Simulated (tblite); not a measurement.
A geometry optimisation, step by step.

C4H7ClGeO.
Atom-mapped SMILES: `[CH3:1]/[CH:2]=[CH:3]\[Ge@@H:4]([Cl:5])[CH:6]=[O:7]` (hydrogens: H8, H9, H10 on C1; H11 on C2; H12 on C3; H13 on Ge4; H14 on C6)

Computed with GFN2-xTB (tblite), gas phase: L-BFGS steps from a force-field or distance-geometry start until the largest atomic force falls under 0.01 eV/Å. 10 of its 202 geometries are shown.

Step 0: E = -615.6406 eV, largest atomic force 3.644 eV/Å
```
atom  x, y, z in Å  |  force x, y, z in eV/Å
C1     -1.949    0.474    0.359   -1.339   1.260   0.098
C2     -1.420   -0.442   -0.667    0.233  -0.626  -0.525
C3     -0.155   -0.849   -0.714   -0.960  -0.437  -0.715
Ge4     1.105   -0.226    0.553   -0.426  -0.601   2.005
Cl5     1.827   -1.924    1.728   -0.188   0.521  -0.364
C6      2.544    0.567   -0.410    1.457   3.009   1.450
O7      2.968    1.662   -0.017   -0.478  -1.892  -1.172
H8     -1.940    0.028    1.378   -0.068   0.302  -0.752
H9     -1.411    1.459    0.386   -0.282  -0.947  -0.014
H10    -2.997    0.734    0.048    0.732  -0.255   0.682
H11    -2.110   -0.831   -1.421    0.032   0.253   0.249
H12     0.120   -1.534   -1.513    0.153   0.083   0.184
H13     0.460    0.819    1.523    0.564  -0.436  -0.232
H14     2.959    0.063   -1.255    0.570  -0.233  -0.896
```

Step 22: E = -616.1180 eV, largest atomic force 0.169 eV/Å
```
atom  x, y, z in Å  |  force x, y, z in eV/Å
C1     -2.103    0.502    0.298   -0.037  -0.011   0.032
C2     -1.505   -0.448   -0.690    0.041  -0.039   0.039
C3     -0.240   -0.844   -0.661   -0.011   0.074   0.021
Ge4     1.141   -0.223    0.607    0.051   0.030  -0.044
Cl5     1.866   -1.940    1.612    0.056  -0.085  -0.010
C6      2.696    0.630   -0.395   -0.144  -0.080   0.037
O7      3.103    1.716   -0.107    0.099  -0.031  -0.090
H8     -2.052    0.067    1.297   -0.014  -0.011   0.007
H9     -1.545    1.440    0.326   -0.074  -0.056  -0.083
H10    -3.147    0.707    0.069    0.063   0.044  -0.025
H11    -2.170   -0.843   -1.451   -0.012   0.022   0.029
H12     0.117   -1.555   -1.401   -0.014   0.057   0.053
H13     0.711    0.736    1.718   -0.018  -0.023  -0.093
H14     3.129    0.053   -1.246    0.014   0.109   0.127
```

Step 45: E = -616.1354 eV, largest atomic force 0.020 eV/Å
```
atom  x, y, z in Å  |  force x, y, z in eV/Å
C1     -2.156    0.512    0.293   -0.004   0.008   0.005
C2     -1.522   -0.456   -0.652    0.004   0.002  -0.007
C3     -0.244   -0.806   -0.641   -0.003  -0.001  -0.002
Ge4     1.166   -0.203    0.597   -0.017  -0.010  -0.005
Cl5     1.957   -1.967    1.474    0.004  -0.008  -0.008
C6      2.733    0.634   -0.379   -0.005   0.004   0.004
O7      3.159    1.726   -0.142    0.000   0.006  -0.006
H8     -2.128    0.118    1.308    0.004  -0.010   0.007
H9     -1.616    1.458    0.289    0.019   0.002   0.000
H10    -3.191    0.699    0.023   -0.009   0.007   0.003
H11    -2.183   -0.891   -1.394    0.006  -0.010  -0.008
H12     0.110   -1.521   -1.375   -0.005  -0.007   0.007
H13     0.712    0.694    1.740    0.000   0.014   0.000
H14     3.202    0.002   -1.163    0.008   0.002   0.011
```

Step 67: E = -616.1381 eV, largest atomic force 0.041 eV/Å
```
atom  x, y, z in Å  |  force x, y, z in eV/Å
C1     -2.140    0.524    0.295    0.017   0.006   0.004
C2     -1.538   -0.467   -0.647   -0.022   0.013   0.011
C3     -0.262   -0.828   -0.653   -0.025  -0.020   0.012
Ge4     1.160   -0.217    0.567    0.008  -0.016  -0.004
Cl5     1.976   -1.983    1.420   -0.004   0.009  -0.007
C6      2.733    0.656   -0.367    0.020   0.005   0.010
O7      3.065    1.791   -0.186   -0.014  -0.022  -0.016
H8     -2.150    0.123    1.309   -0.018  -0.024  -0.022
H9     -1.545    1.437    0.310   -0.025   0.028  -0.008
H10    -3.160    0.765    0.009    0.034   0.018   0.013
H11    -2.220   -0.907   -1.366    0.027  -0.020   0.005
H12     0.070   -1.567   -1.374    0.016   0.009  -0.002
H13     0.700    0.672    1.716   -0.005  -0.004   0.006
H14     3.310    0.001   -1.054   -0.008   0.017  -0.002
```

Step 89: E = -616.1439 eV, largest atomic force 0.058 eV/Å
```
atom  x, y, z in Å  |  force x, y, z in eV/Å
C1     -2.117    0.565    0.279    0.006  -0.016  -0.014
C2     -1.520   -0.466   -0.621   -0.043  -0.014   0.001
C3     -0.254   -0.861   -0.613   -0.031   0.010  -0.002
Ge4     1.187   -0.258    0.586   -0.042   0.000  -0.009
Cl5     2.027   -2.058    1.331    0.051   0.024   0.013
C6      2.694    0.700   -0.382    0.022  -0.008   0.019
O7      2.875    1.880   -0.337   -0.013  -0.019   0.010
H8     -2.318    0.121    1.254    0.002   0.023   0.008
H9     -1.435    1.403    0.416    0.020  -0.019   0.020
H10    -3.057    0.935   -0.122    0.015   0.011  -0.022
H11    -2.211   -0.931   -1.316   -0.003  -0.016  -0.018
H12     0.056   -1.640   -1.300    0.001   0.030   0.003
H13     0.704    0.562    1.779    0.040  -0.012  -0.014
H14     3.369    0.047   -0.977   -0.025   0.006   0.006
```

Step 112: E = -616.1805 eV, largest atomic force 0.090 eV/Å
```
atom  x, y, z in Å  |  force x, y, z in eV/Å
C1     -2.052    0.649    0.230    0.034   0.001  -0.008
C2     -1.506   -0.494   -0.549    0.022  -0.014  -0.014
C3     -0.277   -0.987   -0.468    0.009  -0.003  -0.045
Ge4     1.229   -0.375    0.645    0.005  -0.031  -0.032
Cl5     2.365   -2.094    1.150   -0.034   0.022  -0.009
C6      2.513    0.777   -0.421    0.003   0.022  -0.029
O7      2.400    1.960   -0.554    0.047  -0.032   0.008
H8     -2.826    0.286    0.903   -0.069   0.032   0.031
H9     -1.274    1.140    0.811   -0.002  -0.008  -0.025
H10    -2.507    1.371   -0.446    0.007   0.005   0.033
H11    -2.214   -0.948   -1.236    0.017  -0.015   0.002
H12    -0.011   -1.818   -1.113    0.001  -0.023   0.047
H13     0.818    0.310    1.946    0.018  -0.010  -0.001
H14     3.342    0.225   -0.921   -0.059   0.054   0.042
```

Step 134: E = -616.1899 eV, largest atomic force 0.044 eV/Å
```
atom  x, y, z in Å  |  force x, y, z in eV/Å
C1     -2.016    0.674    0.198   -0.002   0.016   0.025
C2     -1.530   -0.543   -0.503    0.036  -0.008   0.001
C3     -0.309   -1.054   -0.426   -0.006  -0.004   0.004
Ge4     1.232   -0.401    0.615    0.013   0.009  -0.041
Cl5     2.428   -2.106    1.003    0.009   0.008   0.003
C6      2.467    0.846   -0.412   -0.003  -0.008   0.004
O7      2.321    2.029   -0.504   -0.020  -0.007   0.024
H8     -2.946    0.457    0.723    0.000   0.017   0.002
H9     -1.277    1.042    0.905    0.020   0.005   0.001
H10    -2.221    1.459   -0.530   -0.026   0.007  -0.016
H11    -2.268   -1.026   -1.136    0.004  -0.015  -0.022
H12    -0.072   -1.938   -1.005   -0.010  -0.014  -0.001
H13     0.864    0.217    1.960   -0.006   0.000   0.022
H14     3.325    0.343   -0.908   -0.008  -0.007  -0.007
```

Step 156: E = -616.2099 eV, largest atomic force 0.137 eV/Å
```
atom  x, y, z in Å  |  force x, y, z in eV/Å
C1     -1.855    0.762    0.020    0.038  -0.013  -0.014
C2     -1.499   -0.605   -0.458   -0.025   0.004  -0.010
C3     -0.336   -1.216   -0.270   -0.054   0.005  -0.056
Ge4     1.225   -0.493    0.682    0.030   0.037   0.010
Cl5     2.619   -2.076    0.826    0.023  -0.063   0.005
C6      2.225    0.946   -0.336    0.017   0.089  -0.040
O7      2.297    2.092   -0.002   -0.015  -0.078  -0.020
H8     -2.801    0.736    0.560    0.045   0.008  -0.005
H9     -1.078    1.173    0.668   -0.069  -0.066  -0.098
H10    -1.985    1.426   -0.839    0.012  -0.050   0.077
H11    -2.281   -1.115   -1.015    0.039   0.057   0.024
H12    -0.181   -2.202   -0.695   -0.033   0.023   0.041
H13     0.915   -0.021    2.097    0.008   0.021   0.024
H14     2.734    0.593   -1.262   -0.016   0.026   0.063
```

Step 179: E = -616.2212 eV, largest atomic force 0.073 eV/Å
```
atom  x, y, z in Å  |  force x, y, z in eV/Å
C1     -1.794    0.796   -0.042    0.003   0.034   0.011
C2     -1.514   -0.606   -0.446    0.013  -0.003   0.007
C3     -0.376   -1.257   -0.241    0.001   0.014   0.003
Ge4     1.232   -0.546    0.651   -0.004  -0.006   0.033
Cl5     2.644   -2.124    0.657    0.008  -0.005  -0.001
C6      2.176    0.991   -0.276    0.027   0.034  -0.021
O7      2.057    2.139    0.036   -0.005  -0.068  -0.027
H8     -2.648    0.823    0.635    0.025   0.007   0.002
H9     -0.930    1.240    0.452   -0.036   0.002  -0.025
H10    -2.054    1.396   -0.916    0.032  -0.029   0.029
H11    -2.333   -1.113   -0.944   -0.032  -0.015  -0.029
H12    -0.278   -2.279   -0.581   -0.004  -0.011  -0.015
H13     0.968   -0.155    2.102   -0.004   0.006   0.012
H14     2.849    0.695   -1.110   -0.022   0.038   0.022
```

Step 201: E = -616.2241 eV, largest atomic force 0.005 eV/Å
```
atom  x, y, z in Å  |  force x, y, z in eV/Å
C1     -1.746    0.815   -0.044   -0.002  -0.005  -0.001
C2     -1.504   -0.597   -0.444    0.001  -0.001  -0.001
C3     -0.385   -1.276   -0.234   -0.001   0.002   0.003
Ge4     1.233   -0.586    0.656    0.001   0.001   0.001
Cl5     2.675   -2.135    0.614    0.001  -0.001  -0.001
C6      2.116    0.993   -0.265    0.000   0.004   0.000
O7      1.814    2.134   -0.071   -0.001  -0.003   0.001
H8     -2.589    0.869    0.643    0.000   0.001   0.000
H9     -0.867    1.244    0.434    0.003   0.001   0.002
H10    -1.998    1.412   -0.920    0.000   0.002  -0.001
H11    -2.335   -1.081   -0.947   -0.001   0.000  -0.001
H12    -0.308   -2.300   -0.576   -0.001   0.000   0.000
H13     0.975   -0.230    2.119    0.000   0.001  -0.001
H14     2.920    0.737   -0.988    0.000  -0.001   0.000
```

**Question.** Summarise the path.

**Answer.** The energy falls by 56.30 kJ/mol from step 0 to step 201; nine tenths of that is first reached at step 102. It rises by more than 0.2 meV at steps 139 and 196. The largest force goes from 3.644 to 0.005 eV/Å. Among the bonds Ge4–C6 changes most, from 1.905 to 2.030 Å; the atoms move by 0.985 Å rms after alignment.

What follows is the cost of the whole relaxation. The run took 1.2 s wall on Arm Neoverse V2, one thread, no GPU, shared host with 32 logical CPUs at a one-minute load of 29.
